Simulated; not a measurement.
Results of a calculation; reference values are marked as such.
Problem. Species: Es I. Configuration: [Rn] 5f11 7s2 (the NIST ground configuration). Level of theory: Dirac Kohn-Sham, BLYP, spin-unpolarised, spherical densities, point nucleus; open shells fill j = l - 1/2 first (a radial shooting solver on a logarithmic mesh with Libxc functionals).

Spin-orbit splittings of the eigenvalues, e(l+1/2) - e(l-1/2), with zeta = 2 splitting/(2l+1) and mean radii in bohr:

shell  occ.  splitting (eV)  zeta (eV)  <r> j=l-1/2  <r> j=l+1/2
2p        6               ?          ?      0.04023      0.05148
3p        6            1306      870.4       0.1228       0.1430
3d       10           252.3      100.9       0.1227       0.1285
4p        6           352.8      235.2       0.2808       0.3193
4d       10           62.85      25.14       0.3133       0.3244
4f       14           17.34      4.955       0.3076       0.3129
5p        6           90.62      60.41       0.5962       0.6775
5d       10           13.40      5.360       0.7428       0.7708
5f       11           1.771     0.5059        1.145        1.200
6p        6           13.72      9.144        1.433        1.725
6d        0          0.3699     0.1479        3.800        4.534

Estimate the 2p splitting.

Solution. 5559 eV (zeta = 3706 eV).

Cost: the calculation behind this took 0.37 s (wall time) on one thread (processor not recorded).
